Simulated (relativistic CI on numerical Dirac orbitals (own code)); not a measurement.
## Rf XXV: q coefficients and field-shift factors

These numbers are calculated, not measured: Dirac-Coulomb-Breit CI, orbitals from a KLI potential per configuration, derivatives by finite differences, unscaled Slater integrals, QED left out (own radial code, finite nucleus).

Configuration list (outside the closed core [Xe] 4f14): 5d10.5f.6s, 5d10.5f2, 5d10.6s2, 5d10.5f.6p, 5d10.6s.6p, 5d10.5f.6d, 5d10.6p2, 5d9.5f2.6s. Levels of other configurations are missing.

With x = (α/α₀)² − 1 an excitation energy changes as ω = ω₀ + qx; K = 2q/ω₀ is the relative enhancement. Terms are leading LS components, so labels can repeat. The field-shift factor is F = δν/δ⟨r²⟩ for the transition from the lowest level.

Lowest level 5d10.6s2 1S_0.

| Level | ω₀ (cm⁻¹) | q (cm⁻¹) | F (GHz/fm²) |
| --- | --- | --- | --- |
| 5d10.5f.6s 3F°_2 | 33564 | 875100 | -4320 |
| 5d10.5f.6s 3F°_3 | 38586 | 878700 | -4340 |
| 5d10.5f.6s 3F°_4 | 71600 | 906600 | -4310 |
| 5d10.5f2 3H_4 | 74931 | 1.756e+06 | -8710 |
| 5d10.5f.6s 1F°_3 | 81713 | 913600 | -4350 |
| 5d10.5f2 3F_2 | 88997 | 1.756e+06 | -8710 |
| 5d10.5f2 3H_5 | 110378 | 1.788e+06 | -8700 |
| 5d10.5f2 1G_4 | 118170 | 1.785e+06 | -8690 |
| 5d10.5f2 3F_3 | 118933 | 1.787e+06 | -8700 |
| 5d10.5f2 3P_0 | 128614 | 1.753e+06 | -8680 |
| 5d10.5f2 3H_6 | 133782 | 1.797e+06 | -8690 |
| 5d10.5f2 3P_2 | 140416 | 1.785e+06 | -8690 |
| 5d10.5f2 3P_1 | 150481 | 1.786e+06 | -8690 |
| 5d10.5f2 3F_4 | 157258 | 1.818e+06 | -8680 |
| 5d10.5f2 1I_6 | 162314 | 1.808e+06 | -8680 |
| 5d10.5f2 3P_2 | 181294 | 1.815e+06 | -8680 |
| 5d10.5f2 1S_0 | 228303 | 1.799e+06 | -8640 |
| 5d10.6s.6p 3P°_0 | 284556 | 71470 | -3490 |
| 5d10.6s.6p 3P°_1 | 312629 | 83140 | -3510 |
| 5d10.5f.6p 3G_3 | 346365 | 964900 | -7890 |
| 5d10.5f.6p 3F_2 | 357877 | 978000 | -7900 |
| 5d10.5f.6p 3D_3 | 389237 | 1.002e+06 | -7880 |
| 5d10.5f.6p 3G_4 | 395197 | 1.008e+06 | -7890 |

At this charge transitions that keep the count of f electrons are usually good to a few per cent. Terms inside the open d or f shell come out 10 to 20 % too wide with unscaled integrals. Levels that differ in their count of f electrons can be misplaced by several ten thousand cm⁻¹, since the correlation energy of f electrons is missing or only estimated; rates across such gaps can be off by orders of magnitude.

(1) Which transition from the lowest level has the largest |K|?

## Answers

(1) 5d10.5f.6s 3F°_2 at 33564 cm⁻¹, K = 52.1.
